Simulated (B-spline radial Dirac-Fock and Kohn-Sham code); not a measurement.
Electron momentum distribution of Am⁶⁹⁺: Compton profiles

System: Am⁶⁹⁺, configuration 1s2 2s2 2p6 3s2 3p6 3d8.

Input of the calculation (task.json; shells as n, l, electrons):

```json
{"items": [{
  "Z": 95,
  "q": 69,
  "cfg": [[1, 0, 2], [2, 0, 2], [2, 1, 6], [3, 0, 2], [3, 1, 6], [3, 2, 8]],
  "A": 243,
  "rrms": 5.9048,
  "do": ["scatter"],
  "s": [0.0, 0.05, 0.1, 0.15, 0.2, 0.25, 0.3, 0.35, 0.4, 0.45, 0.5, 0.6, 0.7, 0.8, 0.9, 1.0, 1.1, 1.2, 1.4, 1.6, 1.8, 2.0, 2.5, 3.0, 3.5, 4.0, 5.0, 6.0],
  "pz": [0, 0.1, 0.14, 0.19, 0.27, 0.37, 0.52, 0.72, 1.0, 1.4, 1.9, 2.7, 3.7, 5.1, 7.1, 9.9, 14.0, 19.0, 27.0, 37.0, 51.0],
  "hv_scatter": [1000, 2000, 17479.3, 20000, 30000, 50000, 100000, 500000]
}]}
```

Command: `python xray_run.py task.json out`

These are calculated numbers from a radial finite-basis atomic code; the model is the impulse approximation on relativistic Hartree-Fock (Dirac-Fock) wave functions, averaged over the configuration. pz is in atomic units of momentum; subshell profiles are per electron, for a selection of subshells; open shells are spread over both j values by their weights.

```tsv
pz	J total	J 1s1/2	J 2s1/2	J 3p1/2	J 3d5/2
0	0.6346	0.00705	0.0253	0.0311	0.0229
1	0.6330	0.00705	0.0252	0.0311	0.0229
1.4	0.6315	0.00705	0.0251	0.0311	0.0229
1.9	0.6288	0.00705	0.0250	0.0311	0.0229
2.7	0.6228	0.00704	0.0248	0.0310	0.0229
3.7	0.6123	0.00703	0.0244	0.0309	0.0229
5.1	0.5921	0.00701	0.0236	0.0303	0.0229
7.1	0.5528	0.00697	0.0221	0.0286	0.0227
9.9	0.4819	0.00688	0.0195	0.0242	0.0219
14	0.3670	0.00672	0.0151	0.0153	0.0188
19	0.2485	0.00646	0.0100	0.00651	0.0130
27	0.1347	0.00593	0.00432	0.00159	0.00529
37	0.06858	0.00515	0.00134	0.00122	0.00140
51	0.03082	0.00402	0.000617	0.000891	0.000224
```

J(0) = 0.6346. The 3p3/2 subshell gives the largest part, 22 %.

Mean momentum ⟨p⟩ by subshell (a.u.): 1s1/2 119, 2s1/2 42.3, 2p1/2 54.6, 2p3/2 43.1, 3s1/2 21.6, 3p1/2 25.6, 3p3/2 22.3, 3d3/2 26.6, 3d5/2 25.6.
